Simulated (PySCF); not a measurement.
Computed structure and properties of [La(C6H6)(BH4)2]+

System: [La(C6H6)(BH4)2]+ (singlet; a saddle point, relaxed within its symmetry); start: template (C2v). Method: PySCF 2.14.0, RKS B3LYP, La lcecp-1-SVP with ECP46, C def2-SVP, H def2-SVP, B def2-SVP; non-relativistic Hamiltonian with scalar-relativistic core potentials where named; density fitting; no spin-orbit coupling.

Input of the relaxation:

```python
mol = gto.M(atom='''
La     0.00000     0.00000    -0.51328
C      1.22110     0.70500     1.76582
C      0.00000     1.41000     1.76582
C     -1.22110     0.70500     1.76582
C     -1.22110    -0.70500     1.76582
C     -0.00000    -1.41000     1.76582
C      1.22110    -0.70500     1.76582
H      2.16510     1.25000     1.81582
H      0.00000     2.50000     1.81582
H     -2.16510     1.25000     1.81582
H     -2.16510    -1.25000     1.81582
H     -0.00000    -2.50000     1.81582
H      2.16510    -1.25000     1.81582
B      1.91410    -0.00000    -2.22348
H      2.80890    -0.00000    -3.02298
H      2.38930    -0.00000    -1.06738
H      1.21120    -1.02080    -2.38588
H      1.21120     1.02080    -2.38588
B     -1.91410     0.00000    -2.22348
H     -2.80890     0.00000    -3.02298
H     -2.38930     0.00000    -1.06738
H     -1.21120     1.02080    -2.38588
H     -1.21120    -1.02080    -2.38588''',
    basis={'La': 'lcecp-1-SVP', 'C': 'def2-SVP', 'H': 'def2-SVP', 'B': 'def2-SVP'},
    ecp={'La': 'lcecp-1-SVP'},
    charge=1, spin=0)
mf = dft.RKS(mol, xc='B3LYP')
mf.grids.atom_grid = (50, 194)  # f atoms: unpruned, at least (60, 302)
mf = mf.density_fit()  # fitting sets: La AutoAux, C def2-universal-JKFIT, H def2-universal-JKFIT, B def2-universal-JKFIT
mf.conv_tol = 1e-08; mf.max_cycle = 55
mf.kernel(dm0)  # dm0: converged density of the start geometry
# quasi-Newton relaxation in Cartesian coordinates to a largest gradient under 0.00045 Eh/bohr, steps kept in the point group
```

Run from Python with OMP_NUM_THREADS=4; the lines above give its settings. Where DIIS fails, smearing, a level shift and second-order steps follow.
It took 3.8 min on 4 threads of Arm Neoverse V2 (shared host), from the converged density of the start.

Course of the relaxation:

```csv
step,energy above end (eV),largest force component within the symmetry (eV/Å)
0,1.5505,6.929
1,1.1014,5.648
2,0.4222,2.898
3,0.1978,1.390
4,0.0988,0.482
5,0.0426,0.130
6,0.0176,0.226
7,0.0107,0.179
12,0.0039,0.106
13,0.0025,0.065
14,0.0011,0.024
15,0.0003,0.020
16,0.0001,0.015
17,0.0000,0.009
```
(The steps between are left out.)

Relaxed geometry (C2v):

```xyz
23

La    0.0000    0.0000   -0.9602
C     1.2196    0.7028    1.8861
C     0.0000    1.4051    1.8820
C    -1.2196    0.7028    1.8861
C    -1.2196   -0.7028    1.8861
C     0.0000   -1.4051    1.8820
C     1.2196   -0.7028    1.8861
H     2.1664    1.2485    1.9098
H     0.0000    2.4986    1.9112
H    -2.1664    1.2485    1.9098
H    -2.1664   -1.2485    1.9098
H     0.0000   -2.4986    1.9112
H     2.1664   -1.2485    1.9098
B     2.1685    0.0000   -2.3308
H     3.1563    0.0000   -3.0103
H     2.3878    0.0000   -1.0961
H     1.4104   -0.9914   -2.5325
H     1.4104    0.9914   -2.5325
B    -2.1685    0.0000   -2.3308
H    -3.1563    0.0000   -3.0103
H    -2.3878    0.0000   -1.0961
H    -1.4104    0.9914   -2.5325
H    -1.4104   -0.9914   -2.5325
```

```json
{"contact": "La1–C3 (C6H6)", "Å": "3.171"}
{"contact": "La1–H17 (BH4)", "Å": "2.333"}
{"contact": "La1–H22 (BH4)", "Å": "2.333"}
```

On the finer grid (75, 302):

```yaml
HOMO: -12.45 eV
LUMO: -7.02 eV
Dipole_about_the_centre_of_mass: 6.27 D
Set_of_Mulliken_populations_of_La1_outside_the_core_potential: s 2.32, p 6.37, d 1.44, f 0.06
D3_BJ_dispersion_energy_not_in_the_energies: -1.188 eV
```

```json
{"atom": "La1", "Mulliken (e)": "0.81", "Löwdin (e)": "0.80", "spin (e)": "0.00"}
{"atom": "C2", "Mulliken (e)": "0.00", "Löwdin (e)": "0.02", "spin (e)": "0.00"}
{"atom": "C3", "Mulliken (e)": "-0.05", "Löwdin (e)": "0.01", "spin (e)": "0.00"}
{"atom": "C4", "Mulliken (e)": "0.00", "Löwdin (e)": "0.02", "spin (e)": "0.00"}
{"atom": "C5", "Mulliken (e)": "0.00", "Löwdin (e)": "0.02", "spin (e)": "0.00"}
{"atom": "C6", "Mulliken (e)": "-0.05", "Löwdin (e)": "0.01", "spin (e)": "0.00"}
{"atom": "C7", "Mulliken (e)": "0.00", "Löwdin (e)": "0.02", "spin (e)": "0.00"}
{"atom": "H8", "Mulliken (e)": "0.08", "Löwdin (e)": "0.07", "spin (e)": "0.00"}
{"atom": "H9", "Mulliken (e)": "0.08", "Löwdin (e)": "0.07", "spin (e)": "0.00"}
{"atom": "H10", "Mulliken (e)": "0.08", "Löwdin (e)": "0.07", "spin (e)": "0.00"}
{"atom": "H11", "Mulliken (e)": "0.08", "Löwdin (e)": "0.07", "spin (e)": "0.00"}
{"atom": "H12", "Mulliken (e)": "0.08", "Löwdin (e)": "0.07", "spin (e)": "0.00"}
{"atom": "H13", "Mulliken (e)": "0.08", "Löwdin (e)": "0.07", "spin (e)": "0.00"}
{"atom": "B14", "Mulliken (e)": "-0.02", "Löwdin (e)": "-0.28", "spin (e)": "0.00"}
{"atom": "H15", "Mulliken (e)": "0.04", "Löwdin (e)": "0.02", "spin (e)": "0.00"}
{"atom": "H16", "Mulliken (e)": "-0.05", "Löwdin (e)": "0.02", "spin (e)": "0.00"}
{"atom": "H17", "Mulliken (e)": "-0.03", "Löwdin (e)": "0.04", "spin (e)": "0.00"}
{"atom": "H18", "Mulliken (e)": "-0.03", "Löwdin (e)": "0.04", "spin (e)": "0.00"}
{"atom": "B19", "Mulliken (e)": "-0.02", "Löwdin (e)": "-0.28", "spin (e)": "0.00"}
{"atom": "H20", "Mulliken (e)": "0.04", "Löwdin (e)": "0.02", "spin (e)": "0.00"}
{"atom": "H21", "Mulliken (e)": "-0.05", "Löwdin (e)": "0.02", "spin (e)": "0.00"}
{"atom": "H22", "Mulliken (e)": "-0.03", "Löwdin (e)": "0.04", "spin (e)": "0.00"}
{"atom": "H23", "Mulliken (e)": "-0.03", "Löwdin (e)": "0.04", "spin (e)": "0.00"}
```

The large-core potential holds the 4f shell empty.

On the grid (50, 194), as all that follows. Harmonic modes: 2 unstable, so a saddle point once the symmetry is let go (counted below −25 cm⁻¹); lowest -104 cm⁻¹ (negative: unstable), highest 3212 cm⁻¹, zero-point energy 4.881 eV.

Taking off one C6H6 (charge 0, singlet; the rest: singlet) in vacuum, both parts rigid, costs 1.54 eV; the small basis without counterpoise inflates it.

Rigid scan of C6H6 along the line from its metal, all other atoms held (where the atom bridges, its other bond changes as well):

distance to the ring centre (Å), energy (eV) and a bar:
```
     2.56      0.252 ##############################
     2.66      0.099 ############
     2.76      0.022 ###
     2.86      0.000 
     2.96      0.018 ##
```

Taking off one BH4 (charge -1, singlet; the rest: singlet) in vacuum, both parts rigid, costs 11.41 eV; the small basis without counterpoise inflates it. Most of it is the attraction of opposite charges; other ways to part are cheaper, and one spin state was tried for the rest.

One start shape was tried, so this needn't be the lowest isomer.
